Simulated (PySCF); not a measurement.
Magnetic shielding above rings: a mixed set.

Probes without a nucleus sit at each ring's centroid and 1 Å off its mean plane on both sides; NICS is minus the shielding there, NICSzz its component along the normal. Level: GIAO PBE0/pcSseg-1 (PySCF, non-relativistic, gas phase) on the GFN2-xTB geometries, one conformer each. Atom numbers follow the mapped SMILES.

**Question.** Order these rings by mean NICS(1)zz, lowest (most negative) first (ppm).
A. ring Si4–N5–Si6–N7 in `[CH3:1][CH2:2][O:3][SiH:4]1[NH:5][SiH2:6][NH:7]1`
B. ring C2–C3–C4–P5–C6–P8 in `[CH3:1][c:2]1[cH:3][cH:4][p:5][c:6]([F:7])[p:8]1`
C. ring C2–C3–C4–C5–C6 in `[O:1]=[C:2]1[CH2:3][CH2:4][CH2:5][C@@H:6]1[F:7]`
D. ring C3–C4–C5–N6–N8 in `[CH3:1][CH2:2][c:3]1[cH:4][cH:5][n:6]([CH3:7])[n:8]1`
E. ring C3–C4–O5–C6 in `[CH2:1]=[CH:2][C@@H:3]1[CH2:4][O:5][C@@H:6]1[F:7]`
F. ring C3–C4–C5–N6–C7–C8 in `[H]/[N:1]=[CH:2]\[C@@H:3]1[CH2:4][CH:5]=[N:6][CH2:7][CH2:8]1`

**Answer.** D (-29.3), B (-24.4), C (-2.1), A (-0.9), F (1.4), E (3.4).

| SMILES | ring | NICS(0) | NICS(1) | NICS(1)zz | HOMA | rms pucker (Å) | ring atoms with four or more neighbours |
| --- | --- | --- | --- | --- | --- | --- | --- |
| CCc1ccn(C)n1 | 5-membered ring with 2 N; formal bonds all aromatic | -12.9 | -11.6 | -29.3 | 0.96 | 0.00 | 0 |
| Cc1ccpc(F)p1 | 6-membered ring with 2 P; formal bonds all aromatic | -8.1 | -10.3 | -24.4 | 0.87 | 0.00 | 0 |
| O=C1CCC[C@@H]1F | 5-membered carbocycle; formal bonds all single | 0.3 | -2.7 | -2.1 | – | 0.17 | 4 |
| CCO[SiH]1N[SiH2]N1 | 4-membered ring with 2 N and 2 Si; formal bonds all single | -9.3 | -2.3 | -0.9 | – | 0.06 | 2 |
| [H]/N=C\[C@@H]1CC=NCC1 | 6-membered ring with N; formal bonds 1 double, 5 single | 0.0 | -2.3 | 1.4 | – | 0.20 | 4 |
| C=C[C@@H]1CO[C@@H]1F | 4-membered ring with O; formal bonds all single | 0.3 | 0.7 | 3.4 | – | 0.04 | 3 |

NICS(0) gives another order. The isotropic NICS(1) ties some rings at the printed digit and otherwise keeps the order. HOMA uses Krygowski's 1993 parameters; it is left out where a ring has a four-coordinate atom, a triple bond, no multiple bond or a kind of bond without parameters. NICS(1) and NICS(1)zz are means over the two faces.

Cost: 6 timed runs behind this (PBE0/pcSseg-1 NMR shielding; inputs of 13 to 18 atoms) needed 8.5 to 48 s of wall time each (median 28 s), on one thread of various AMD EPYC, Arm Neoverse and Intel Xeon processors. The hosts were shared, so the times are rough.
